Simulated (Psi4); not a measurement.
C₂H₈ClGaO, singlet, geometry from GFN2-xTB (such geometries of metal compounds can be far from the true shape), atoms displaced at random by about 0.03 Å a coordinate; TPSS/STO-3G, gradient (Psi4 1.11).

Input for Psi4:
```
memory 2 GB

molecule mol {
0 1
Ga    0.048964    0.265581    0.245003
Cl    1.023099   -0.582526   -1.474413
C     0.829243   -0.387226    2.021184
H     1.184198   -1.433011    1.890535
H     0.024177   -0.409812    2.770846
H     1.666274    0.236378    2.368748
C    -0.996387    1.902695   -0.148809
H    -1.809850    2.010383    0.569742
H    -1.437641    2.029541   -1.154741
H    -0.420548    2.811374   -0.014841
O    -1.742216   -1.173419    0.060918
H    -2.060227   -1.044509   -0.728208
H    -1.365608   -2.130153    0.234612
symmetry c1
no_reorient
no_com
}

set {
  basis sto-3g
  reference rks
}

gradient('tpss')
print_variables()
```

Output, abridged:

```
gradient() will perform analytic gradient computation.

   => Loading Basis Set <=

    Name: STO-3G
    Role: ORBITAL
    Keyword: BASIS

         ---------------------------------------------------------
                                   SCF
               by Justin Turney, Rob Parrish, Andy Simmonett
                          and Daniel G. A. Smith
                              RKS Reference
         ---------------------------------------------------------

  ==> Geometry <==

    Molecular point group: c1
    Full point group: C1

    Geometry (in Angstrom), charge = 0, multiplicity = 1:

       Center              X                  Y                   Z               Mass
    ------------   -----------------  -----------------  -----------------  -----------------
         GA           0.048964000000     0.265581000000     0.245003000000    68.925573500000
         CL           1.023099000000    -0.582526000000    -1.474413000000    34.968852682000
         C            0.829243000000    -0.387226000000     2.021184000000    12.000000000000
         H            1.184198000000    -1.433011000000     1.890535000000     1.007825032230
         H            0.024177000000    -0.409812000000     2.770846000000     1.007825032230
         H            1.666274000000     0.236378000000     2.368748000000     1.007825032230
         C           -0.996387000000     1.902695000000    -0.148809000000    12.000000000000
         H           -1.809850000000     2.010383000000     0.569742000000     1.007825032230
         H           -1.437641000000     2.029541000000    -1.154741000000     1.007825032230
         H           -0.420548000000     2.811374000000    -0.014841000000     1.007825032230
         O           -1.742216000000    -1.173419000000     0.060918000000    15.994914619570
         H           -2.060227000000    -1.044509000000    -0.728208000000     1.007825032230
         H           -1.365608000000    -2.130153000000     0.234612000000     1.007825032230

  Running in c1 symmetry.

  Rotational constants: A =      0.08128  B =      0.06322  C =      0.05965 [cm^-1]
  Rotational constants: A =   2436.77697  B =   1895.28515  C =   1788.29618 [MHz]
  Nuclear repulsion =  473.591642234940309

  Charge       = 0
  Multiplicity = 1
  Electrons    = 76
  Nalpha       = 38
  Nbeta        = 38

  ==> Algorithm <==

  SCF Algorithm Type is DF.
  DIIS enabled.
  MOM disabled.
  Fractional occupation disabled.
  Guess Type is SAD.
  Energy threshold   = 1.00e-08
  Density threshold  = 1.00e-08
  Integral threshold = 1.00e-12

  ==> Primary Basis <==

  Basis Set: STO-3G
    Blend: STO-3G
    Number of shells: 30
    Number of basis functions: 50
    Number of Cartesian functions: 51
    Spherical Harmonics?: true
    Max angular momentum: 2

  ==> DFT Potential <==

   => LibXC <=

    Version 7.1.2
    S. Lehtola, C. Steigemann, M. J. T. Oliveira, and M. A. L. Marques,  SoftwareX 7, 1–5 (2018) (10.1016/j.softx.2017.11.002)

   => Composite Functional: TPSS <=

    TPSS Meta-GGA XC Functional

    J. Tao, et al., Phys. Rev. Lett., 91, 146401, 2003

    Deriv               =              1
    GGA                 =           TRUE
    Meta                =           TRUE

    Exchange Hybrid     =          FALSE
    MP2 Hybrid          =          FALSE

   => Exchange Functionals <=

    1.0000   XC_MGGA_X_TPSS

   => Correlation Functionals <=

    1.0000   XC_MGGA_C_TPSS

   => LibXC Density Thresholds  <==

    XC_MGGA_C_TPSS:  1.00E-15
    XC_MGGA_X_TPSS:  1.00E-15

   => Molecular Quadrature <=

    Radial Scheme          =       TREUTLER
    Pruning Scheme         =           NONE
    Nuclear Scheme         =       TREUTLER

    Blocking Scheme        =         OCTREE
    BS radius alpha        =              1
    Pruning alpha          =              1
    Radial Points          =             75
    Spherical Points       =            302
    Total Points           =         276197
[...]
  @DF-RKS Final Energy: -2511.77461485354206
    Total Energy =                      -2511.7746148535420616
[...]
         H           -1.809850000000     2.010383000000     0.569742000000     1.007825032230
         H           -1.437641000000     2.029541000000    -1.154741000000     1.007825032230
         H           -0.420548000000     2.811374000000    -0.014841000000     1.007825032230
         O           -1.742216000000    -1.173419000000     0.060918000000    15.994914619570
         H           -2.060227000000    -1.044509000000    -0.728208000000     1.007825032230
         H           -1.365608000000    -2.130153000000     0.234612000000     1.007825032230

  Nuclear repulsion =  473.591642234940309

  ==> Basis Set <==

  Basis Set: STO-3G
    Blend: STO-3G
    Number of shells: 30
    Number of basis functions: 50
    Number of Cartesian functions: 51
    Spherical Harmonics?: true
    Max angular momentum: 2

  ==> DFJKGrad: Density-Fitted SCF Gradients <==

    Gradient:                    1
    J tasked:                  Yes
    K tasked:                   No
    wK tasked:                  No
    Integrals threads:           1
    Schwarz Cutoff:          1E-12
    Fitting Condition:       1E-10

   => Auxiliary Basis Set <=

  Basis Set: (STO-3G AUX)
    Blend: DEF2-UNIVERSAL-JKFIT
    Number of shells: 221
    Number of basis functions: 765
    Number of Cartesian functions: 957
    Spherical Harmonics?: true
    Max angular momentum: 5

  ==> DFT Potential <==

   => LibXC <=

    Version 7.1.2
    S. Lehtola, C. Steigemann, M. J. T. Oliveira, and M. A. L. Marques,  SoftwareX 7, 1–5 (2018) (10.1016/j.softx.2017.11.002)

   => Composite Functional: TPSS <=

    TPSS Meta-GGA XC Functional

    J. Tao, et al., Phys. Rev. Lett., 91, 146401, 2003

    Deriv               =              1
    GGA                 =           TRUE
    Meta                =           TRUE

    Exchange Hybrid     =          FALSE
    MP2 Hybrid          =          FALSE

   => Exchange Functionals <=

    1.0000   XC_MGGA_X_TPSS

   => Correlation Functionals <=

    1.0000   XC_MGGA_C_TPSS

   => LibXC Density Thresholds  <==

    XC_MGGA_C_TPSS:  1.00E-15
    XC_MGGA_X_TPSS:  1.00E-15

   => Molecular Quadrature <=

    Radial Scheme          =       TREUTLER
    Pruning Scheme         =           NONE
    Nuclear Scheme         =       TREUTLER

    Blocking Scheme        =         OCTREE
    BS radius alpha        =              1
    Pruning alpha          =              1
    Radial Points          =             75
    Spherical Points       =            302
    Total Points           =         276197
    Total Blocks           =           2107
    Max Points             =            256
    Max Functions          =             46
    Weights Tolerance      =       1.00E-15

  -Total Gradient:
     Atom            X                  Y                   Z
    ------   -----------------  -----------------  -----------------
       1        0.007648051583    -0.027614437383    -0.023304938163
       2        0.012311902523    -0.002444936012    -0.014257565729
       3        0.028469239123     0.005110776055     0.059658706682
       4       -0.003009153388    -0.005141929306    -0.005493662084
       5       -0.002283059853    -0.002521587790    -0.006332647287
       6        0.001037446622    -0.001396169093    -0.000111686658
       7       -0.016736018208     0.048532227580    -0.000216088073
       8        0.011846923079     0.001426464690    -0.005846656673
       9        0.000656379891     0.008537892586     0.001964704263
      10       -0.017405248286    -0.008752451514    -0.004347647067
      11       -0.127002142695     0.015457462184    -0.272782930386
      12        0.088558565946    -0.012587750788     0.244267073810
      13        0.015703854276    -0.018599714860     0.026837900069

  Variable Map:
  ----------------------------------------------------------------------------
[...]
  Array Variable Map:
  ----------------------------------------------------------------------------
[...]
[...]
```
